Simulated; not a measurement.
The structure below was handed to an optimiser as a first guess. O3Zr, start arrangement: planar ring, atoms in the order O-Zr-O-O.

```xyz
4

O      1.3179     0.0000     0.0000
Zr     0.0000     1.3179     0.0000
O     -1.3179     0.0000     0.0000
O      0.0000    -1.3179     0.0000
```
Charge 0, spin multiplicity 1.

The numbers are results of B3LYP (VWN5)-D3(BJ)/def2-TZVP with def2 ECPs, restricted, not measurements.

After 9 energy evaluations the energy has fallen by 54.0 kcal/mol and the network of the start is kept, and the end is planar, 3 bonds (3 O with 1 neighbour, 1 Zr with 3 neighbours). The end point (C2v): saddle of order 2, 638i, 108i cm⁻¹. The lowest imaginary mode moves mainly O4, O1, O3. The symmetry of the start probably held the run here.
Displaced along the imaginary mode, the structure relaxes by a further 49.7 kcal/mol and now the atoms rearrange to a network that is planar, 4 bonds (1 O with 1 neighbour, 2 O with 2 neighbours, 1 Zr with 3 neighbours). Newly counted as bonds: O3–O4 (2.06 → 1.49 Å). The end point (Cs): first-order saddle, 188i cm⁻¹. The lowest imaginary mode moves mainly O3, O1, O4.
Pushed off the saddle, the structure relaxes by a further 16.4 kcal/mol and now the bonds are those of the previous point: three-dimensional, 4 bonds (1 O with 1 neighbour, 2 O with 2 neighbours, 1 Zr with 3 neighbours) (now against before: O–Zr 1.76/1.97 against 1.78/1.90/2.12 Å; sorted bond angles differing by up to 37°; O–O–Zr–O torsions 101° against 0/180°). The end point (Cs): minimum.

Final geometry:
```xyz
4

O      1.7274     0.5453    -0.5333
Zr     0.2380     0.5893     0.4083
O     -1.3489    -0.0510    -0.5604
O     -0.7950    -1.0836     0.3653
```

Spin–orbit coupling is left out, which matters for heavy atoms. The multiplicity was held at 1; other spin states were not compared, and one may lie lower. Bonds are judged by distance (1.2 times the sum of covalent radii, 1.32 for bridging hydrogen, 1.5 where pieces are held stiffly; atoms across a flat four-ring of two O, N, S or halogen bridges, and doubly bridged s-block atoms, are not joined).
